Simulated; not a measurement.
Kinetic energies: the exact non-interacting value of the Kohn-Sham orbitals and orbital-free approximations, as 100 (|E| - |E exact|)/|E exact|, negative where the magnitude is too small. Species: Cn [Rn] 5f14 6d10 7s2; N [He] 2s2 2p3; As4+ [Ar] 3d10 4s1; Ge14+ [Ar]. All-electron calculation, non-relativistic Kohn-Sham, PBE, spin-polarised, spherical densities, point nucleus. Program: a radial shooting solver on a logarithmic mesh with Libxc functionals. Every spin shell is full or empty, so the densities are truly spherical. Functionals are evaluated on that one density, not self-consistently.

| functional | Cn | N | As4+ | Ge14+ |
|---|---|---|---|---|
| exact (hartree) | 40936.4 | 54.3823 | 2230.34 | 1984.30 |
| Thomas-Fermi | -4.13 | -9.18 | -6.10 | -6.74 |
| von Weizsacker | -68.40 | -19.01 | -52.11 | -48.57 |
| TF + vW | +27.46 | +71.81 | +41.78 | +44.69 |
| TF + vW/9 | -0.62 | -0.18 | -0.78 | -1.02 |
| TF + vW/5 | +2.19 | +7.02 | +3.48 | +3.55 |
| LC94 | +0.04 | +0.11 | -0.02 | -0.28 |
| APBEK | +0.05 | +0.19 | +0.06 | -0.19 |
| revAPBEK | +0.17 | +0.83 | +0.29 | +0.07 |
| Perdew 92 | -0.61 | -0.16 | -0.77 | -1.01 |
| Thakkar | -0.86 | +0.20 | -0.51 | -0.68 |
| Pearson | -0.74 | -3.19 | -1.18 | -1.57 |
| LKT | +14.03 | +44.93 | +22.62 | +24.49 |
| PG1 | +10.90 | +37.99 | +17.91 | +19.48 |
| DePristo-Kress | -0.20 | -0.74 | -0.13 | -0.33 |
| Ernzerhof | -0.45 | +1.26 | -0.41 | -0.55 |

Run times: 4 timed runs behind this needed 0.11 to 0.42 s of wall time each, on one thread (processor not recorded).
